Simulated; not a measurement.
**Worked example: BBrF2 + CBrCl2 → BF2 + CBr2Cl2**

Species: BBrF2 `FB(F)Br`, singlet; CBrCl2 `Cl[C](Cl)Br`, doublet; BF2 `F[B]F`, doublet; CBr2Cl2 (dibromodichloromethane) `ClC(Cl)(Br)Br`, singlet. A radical takes Br: the energy is the difference in strength between the B–Br bond broken and the C–Br bond made.

Shapes, held fixed at every level: PBE0-D4/def2-TZVP. Programs: an electronic-structure code. The zero-point and thermal change to 298 K, harmonic and unscaled (PBE0-D4/def2-TZVP), is -2.5 kJ/mol.

At CCSD(T)/def2-TZVPP; 1 Eh = 2625.50 kJ/mol:

| species | energy (Eh) |
| --- | --- |
| BBrF2 | -2797.137381 |
| CBrCl2 | -3530.123351 |
| BF2 | -224.306019 |
| CBr2Cl2 | -6102.872812 |

**Question.** Work out ΔH(298 K) of the reaction at this level.

**Answer.** 
1. Products less reactants: (-224.306019) + (-6102.872812) − [(-2797.137381) + (-3530.123351)] = 0.081901 Eh = +215.0 kJ/mol.
2. With the thermal change: +215.0 + (-2.5) = +212.5 kJ/mol.

Other levels give +190.7 (MP2/def2-TZVPP) to +232.2 kJ/mol (CCSD/def2-SVP). No measured value is set beside it here. Open shells run unrestricted. Relativity is left out for Br. Outer-core shells of Br are correlated, in sets that cover them unevenly.

Run times: 28 timed runs behind this (inputs of 3 to 5 atoms) needed 0.7 s to 2.1 min of wall time each (median 4.1 s), on 2 to 4 threads of Arm Neoverse N1 or Arm Neoverse V1 (where recorded). Some hosts were shared with other jobs. The program was a development build.
